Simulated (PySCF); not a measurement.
A calculated (PBEsol, PySCF 2.14, cc-pVDZ-X2C, scalar relativity by spin-free X2C-1e) atom or ion has these occupied shells.

| shell | electrons | orbital energy (eV) | rms radius, mean of both spins (bohr) |
| --- | --- | --- | --- |
| 1s α | 1 | -131282.3 | 0.0141 |
| 1s β | 1 | -131282.3 | 0.0141 |
| 2s α | 1 | -25062.3 | 0.0570 |
| 2s β | 1 | -25062.2 | 0.0570 |
| 2p α | 3 | -20647.1 | 0.0545 |
| 2p β | 3 | -20647.1 | 0.0545 |
| 3s α | 1 | -6451.9 | 0.146 |
| 3s β | 1 | -6451.1 | 0.146 |
| 3p α | 3 | -5234.9 | 0.152 |
| 3p β | 3 | -5234.1 | 0.152 |
| 3d α | 5 | -4171.6 | 0.140 |
| 3d β | 5 | -4171.0 | 0.140 |
| 4s α | 1 | -1708.4 | 0.312 |
| 4s β | 1 | -1707.9 | 0.312 |
| 4p α | 3 | -1308.5 | 0.338 |
| 4p β | 3 | -1308.0 | 0.338 |
| 4d α | 5 | -908.83 | 0.354 |
| 4d β | 5 | -908.31 | 0.354 |
| 4f α | 7 | -509.73 | 0.347 |
| 4f β | 7 | -508.96 | 0.347 |
| 5s α | 1 | -404.12 | 0.637 |
| 5s β | 1 | -401.68 | 0.637 |
| 5p α | 3 | -276.32 | 0.717 |
| 5p β | 3 | -273.28 | 0.717 |
| 5d α | 5 | -142.90 | 0.841 |
| 5d β | 5 | -139.29 | 0.841 |
| 6s α | 1 | -74.600 | 1.40 |
| 6s β | 1 | -71.254 | 1.40 |
| 6p α | 3 | -43.571 | 1.73 |
| 6p β | 3 | -40.985 | 1.73 |
| 5f α | 7 | -24.639 | 1.28 |
| 5f β | 1 | -21.023 | 1.28 |
| 7s α | 1 | -17.177 | 3.51 |

Name the element and its charge.

Bk²⁺ (berkelium, charge +2), in [Rn] 5f8 7s1, high-spin 8F determinant (an excited configuration).
